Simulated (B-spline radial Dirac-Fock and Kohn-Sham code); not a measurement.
Form factor and incoherent scattering function of Cf¹⁶⁺

System: the Cf¹⁶⁺ ion, [Xe] 4f14 5d10 5f2 6s2.

The computed values come from a radial finite-basis atomic code: relativistic Hartree-Fock (Dirac-Fock) wave functions, averaged over the configuration. f₀ is the Fourier transform of the spherical electron density, S the Waller-Hartree incoherent function, and s = sin θ/λ. The electron scattering factor follows from the Mott-Bethe formula f_e = 0.023934 Å⁻¹·(Z − f₀)/s².

| s (Å⁻¹) | f₀ | S | f_e (Å) |
| --- | --- | --- | --- |
| 0 | 82.000 | 0.000 | – |
| 0.05 | 81.666 | 0.323 | 156.375 |
| 0.1 | 80.683 | 1.243 | 41.447 |
| 0.15 | 79.104 | 2.635 | 20.100 |
| 0.2 | 77.013 | 4.333 | 12.558 |
| 0.25 | 74.511 | 6.179 | 8.995 |
| 0.3 | 71.712 | 8.055 | 6.991 |
| 0.35 | 68.726 | 9.898 | 5.719 |
| 0.4 | 65.658 | 11.689 | 4.838 |
| 0.45 | 62.593 | 13.435 | 4.185 |
| 0.5 | 59.603 | 15.149 | 3.676 |
| 0.6 | 54.029 | 18.502 | 2.923 |
| 0.7 | 49.143 | 21.726 | 2.386 |
| 0.8 | 44.957 | 24.777 | 1.984 |
| 0.9 | 41.383 | 27.655 | 1.673 |
| 1 | 38.300 | 30.373 | 1.429 |
| 1.1 | 35.591 | 32.919 | 1.234 |
| 1.2 | 33.165 | 35.265 | 1.078 |
| 1.4 | 28.917 | 39.322 | 0.844 |
| 1.6 | 25.276 | 42.677 | 0.680 |
| 1.8 | 22.184 | 45.590 | 0.560 |
| 2 | 19.644 | 48.228 | 0.469 |
| 2.5 | 15.457 | 54.043 | 0.316 |
| 3 | 13.179 | 58.894 | 0.226 |
| 3.5 | 11.499 | 62.696 | 0.169 |
| 4 | 9.923 | 65.565 | 0.132 |
| 5 | 7.262 | 69.561 | 0.087 |
| 6 | 5.674 | 72.314 | 0.061 |

f₀ starts at the number of electrons, 82, and has fallen to half at s ≈ 0.91 Å⁻¹. The sum of ⟨r²⟩ over the electrons is 18.21 bohr². For an ion f_e diverges as s goes to zero, because of the net charge.
